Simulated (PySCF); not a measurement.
All values below come from PBE-D3(BJ)/def2-TZVP // PBE0-D3(BJ)/def2-SVP in PySCF. All species are isolated molecules in the gas phase. One relaxed conformer stands for a flexible species; it need not be the lowest. Excitations are Tamm–Dancoff values on a coarser integration grid. The basis has no diffuse functions, so Rydberg states are missing or too high.

Reference species (SMILES): `C[O][Ga]([O]C)[O]C` (neutral, multiplicity 1).

| Item | Result |
|---|---|
| T1 excitation (TDA) | 4.41 eV |
| S1–T1 gap (TDA) | 0.26 eV |
| HOMO | -6.24 eV |
| S1 oscillator strength | 0.000 |

Changed species: `C[CH2][Ga]([CH2]C)[CH2]C` (3 of 3 OCH3 replaced by C2H5; the reference has 0 of 3 OCH3 replaced by C2H5).

Task: Give the shifts of the T1 excitation (TDA), S1–T1 gap (TDA), HOMO and S1 oscillator strength.

Result: the T1 excitation (TDA) drops by 0.27 eV, to 4.14 eV; the S1–T1 gap (TDA) stays essentially unchanged; the HOMO rises by 0.59 eV, to -5.65 eV; the S1 oscillator strength hardly moves.
